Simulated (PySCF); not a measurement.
Isomers C5H11FSi:

A. SMILES CC/C=C/C[SiH2]F
B. SMILES [SiH](C)(C)/C=C/CF
C. SMILES [SiH](C)(C)/C=C\CF
D. SMILES C1C[C@H]([C@@H](C)F)[SiH2]1

Spectrum 1. ¹H NMR (400 MHz, computed): δ 4.90 (m, 1H), 4.77 (m, 1H), 4.76 (m, 1H), 2.55 (m, 1H), 2.39 (m, 1H), 1.94 (m, 1H), 1.42 (m, 1H), 1.24 (m, 1H), 1.16 (m, 3H). ¹³C{¹H} NMR (computed): δ 93.4 (CH), 38.5 (CH), 25.7 (CH2), 23.9 (CH3), 5.7 (CH2).

Spectrum 2. ¹H NMR (400 MHz, computed): δ 5.88 (m, 1H), 5.45 (m, 1H), 5.02 (m, 2H), 2.14 (m, 2H), 2.02 (m, 2H), 1.03 (t, 3H). ¹³C{¹H} NMR (computed): δ 143.8 (CH), 125.6 (CH), 32.6 (CH2), 25.9 (CH2), 17.7 (CH3).

Spectrum 3. ¹H NMR (400 MHz, computed): δ 7.05 (m, 1H), 6.07 (m, 1H), 5.30 (m, 2H), 4.78 (m, 1H), 0.11 (d, 6H). ¹³C{¹H} NMR (computed): δ 156.6 (CH), 134.9 (CH), 86.8 (CH2), -2.4 (CH3).

Spectrum 4. ¹H NMR (400 MHz, computed): δ 6.51 (m, 1H), 6.27 (m, 1H), 5.26 (m, 2H), 4.57 (m, 1H), 0.19 (d, 6H). ¹³C{¹H} NMR (computed): δ 150.6 (CH), 132.7 (CH), 87.4 (CH2), -2.0 (CH3).

- PBE0/pcSseg-1 with gauge-including orbitals
- geometry: GFN2-xTB
- program: PySCF 2.14
- isolated molecule, single conformer, non-relativistic, one averaged value for each set of equivalent atoms

Referencing at the same level of theory: ¹H (31.72 ppm), ¹³C (186.93 ppm) vs TMS. Splittings of carbon signals by F and P are missing where no couplings were computed. Where no couplings were computed, multiplicities follow the n + 1 count of equivalent neighbours, and m marks all less simple cases (inequivalent or close neighbours, rings, F or P nearby). Shifts are as computed. Against solution values, carbons near 30 ppm lie about +3 ppm off and those near 130 ppm about +5 ppm. Of 1309 compounds with measured shifts, 239 miss one by over three times the rms of a fit or turn the order of signals round; such compounds aren't used in these exercises.

Problem. Which spectrum belongs to which compound?

Solution. 1–D, 2–A, 3–C, 4–B.

- Spectrum 1 (D): 5 ¹³C signals; δC 93.4 is an sp3 CH bonded to F; δC 25.7 is an sp3 CH2 in a ring.
- Spectrum 2 (A): 5 ¹³C signals; δC 143.8 is an alkene CH; δC 125.6 is an alkene CH.
- Spectrum 3 (C): 4 ¹³C signals; δC 156.6 is an alkene CH; δC 134.9 is an alkene CH.
- Spectrum 4 (B): 4 ¹³C signals; δC 150.6 is an alkene CH; δC 132.7 is an alkene CH.

Run times: 4 timed runs behind this (PBE0/pcSseg-1 NMR shielding; inputs of 18 atoms) needed 47 to 62 s of wall time each, on one thread of Arm Neoverse N1. The hosts were shared, so the times are rough.
